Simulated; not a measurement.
Program: an electronic-structure code. Geometries: PBE0-D4/def2-TZVP. ΔE: electronic, gas phase. CCSD(T)/CBS adds triple-zeta CCSD(T) − MP2 to the extrapolated MP2 energy (def2 sets, frozen cores). Functionals use def2-TZVPP. B3LYP here is the variant with VWN-RPA as its local correlation; programs differ in this. One conformer a species, not always the lowest.

Reaction (redistribution): `N[SiH]1NCN1` + `O=C[SiH]([SiH3])Cl` → `O=C[SiH]1NCN1` + `N[SiH]([SiH3])Cl`

`N[SiH]1NCN1`:

Z-matrix (Å, degrees):
```
Si
N 1 1.732
C 1 2.299 2 39.7
N 1 1.696 2 120.0 3 -120.1
N 1 1.725 2 79.1 3 -1.8
H 1 1.489 2 118.2 3 113.7
H 2 1.006 1 131.1 3 -131.1
H 3 1.099 1 127.7 2 -88.5
H 3 1.099 1 124.0 2 91.4
H 4 1.005 1 122.1 2 -129.5
H 4 1.006 1 124.2 2 41.2
H 5 1.004 1 133.2 2 -133.9
```

`O=C[SiH]([SiH3])Cl`:

```xyz
10

O     0.395   -0.291    2.468
C     1.094    0.083    1.562
Si    0.285    0.826   -0.022
Si   -1.120   -0.758   -1.018
Cl    1.796    1.353   -1.325
H     2.203   -0.005    1.629
H    -0.432    2.059    0.388
H    -1.692   -0.187   -2.265
H    -2.210   -1.112   -0.075
H    -0.320   -1.966   -1.344
```

`O=C[SiH]1NCN1`:

```xyz
12

O     2.222   -0.805   -1.511
C     1.650    0.253   -1.397
Si    0.551    0.613    0.141
N     0.096   -0.779    1.039
C    -1.313   -0.577    0.665
N    -1.150    0.651   -0.133
H     1.774    1.025   -2.199
H     1.193    1.773    0.829
H     0.476   -1.709    0.979
H    -1.714   -1.410    0.075
H    -1.959   -0.421    1.539
H    -1.825    1.387   -0.027
```

`N[SiH]([SiH3])Cl`:

```xyz
10

N     0.195   -1.635    0.695
Si   -0.076   -0.572   -0.612
Si   -0.303    1.609    0.194
Cl    1.464   -0.514   -2.013
H     0.879   -1.413    1.401
H     0.117   -2.632    0.565
H    -1.253   -1.084   -1.353
H    -0.361    2.570   -0.937
H     0.875    1.931    1.045
H    -1.537    1.740    1.016
```

| species | B3LYP energy (Eh) |
| --- | --- |
| `N[SiH]1NCN1` | -496.24417 |
| `O=C[SiH]([SiH3])Cl` | -1155.68369 |
| `O=C[SiH]1NCN1` | -554.17338 |
| `N[SiH]([SiH3])Cl` | -1097.74512 |

Q: Work out ΔE.

A: ΔE = (-554.17338) + (-1097.74512) − (-496.24417) − (-1155.68369) = 0.00936 Eh = +24.6 kJ/mol. CCSD(T)/CBS gives +24.9 kJ/mol.

Largest T1 diagnostic among the species: 0.014.

In def2-TZVPP, CCSD(T) changes the Hartree–Fock value by +3.0 kJ/mol (the triples alone add +0.6 kJ/mol) and MP2 changes it by +3.4 kJ/mol.

Wall-clock times of runs on species here (10 to 12 atoms): PBE0-D4/def2-TZVPP single point (4 runs), 2.9 to 5.5 s each on 2 to 4 threads; PBE0-D4/def2-TZVP relaxation (4 runs), 32 s to 3.8 min each on 2 to 4 threads; CCSD(T)/def2-TZVPP single point (4 runs), 2 to 6.2 min each on 2 to 4 threads; PBE0-D4/def2-TZVP vibrational analysis, 3.4 min on 2 threads. They ran on Arm Neoverse V1 or Arm Neoverse V2 (where recorded). Some hosts were shared, so the times are rough. The program was a development build.
